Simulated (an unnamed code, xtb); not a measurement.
PBE against PBE0 for H6S2Si2 (SMILES [SiH3]S[SiH2]S), multiplicity 1. Each level is taken at its own relaxed geometries (xtb for GFN2-xTB; the unnamed code for the rest; where no basis is named, def2-TZVP; DFT functionals carry a dispersion term only where D3 is named).

The structure compared is the lowest at PBE0 among those that both levels reach and that pass the checks made (modes over 15 cm⁻¹, clear bonding, no singlet with degenerate open orbitals and, where defined, T1 under 0.022 for singlets or 0.03 for open shells and <S²> within 0.1 of the pure value). Its geometry at PBE0:

```xyz
10

Si     1.6762     0.5440     0.3635
S      0.7797    -1.3735     0.0143
Si    -1.2675    -0.8037     0.1712
S     -1.8100     0.8511    -1.0633
H      1.7631     1.3360    -0.8863
H      0.8949     1.2937     1.3794
H      3.0419     0.2653     0.8709
H     -1.6042    -0.3368     1.5370
H     -2.0269    -2.0281    -0.1756
H     -1.4473     0.2520    -2.2109
```
Charge 0, spin multiplicity 1.

| quantity | GFN2-xTB | PBE | PBE0 | PBE − PBE0 |
|---|---|---|---|---|
| [SiH3]S[SiH2]S (C1) above [SiH3]S[SiH2]S (C1) [another conformation, S–Si–S–Si torsions 91° against 52°] (kcal/mol) | - | 0.8 | 0.9 | -0.1 |
| lost Si–H; formed S–H (bonds: 2 H–S, 4 H–Si, 3 S–Si) (C1) above [SiH3]S[SiH2]S (C1) (kcal/mol) | - | 44.8 | 48.7 | -3.9 |
| mean Si–H bond (Å) | 1.453 | 1.493 | 1.483 | +0.010 |
| mean S–H bond (Å) | 1.325 | 1.355 | 1.344 | +0.011 |
| mean S–Si bond (Å) | 2.150 | 2.152 | 2.137 | +0.015 |
| highest mode (cm⁻¹) | 2463 | 2611 | 2706 | -95 |
| harmonic zero-point energy (kcal/mol) | 32.57 | 33.09 | 34.25 | -1.16 |

A dash: that level gave no like point that passes the checks.

Energy differences are electronic, without zero-point terms. The ab initio and DFT runs are restricted. Only some starts were tried; other isomers or loose complexes may lie lower. Modes are matched by rank, not by symmetry. 

PBE0 is itself an approximate functional, so these are differences between two approximations. Differences are taken before rounding.
Bonds are judged by distance (1.2 times the sum of covalent radii, 1.32 for bridging hydrogen, 1.5 where pieces are held stiffly; atoms across a flat four-ring of two O, N, S or halogen bridges, and doubly bridged s-block atoms, are not joined).
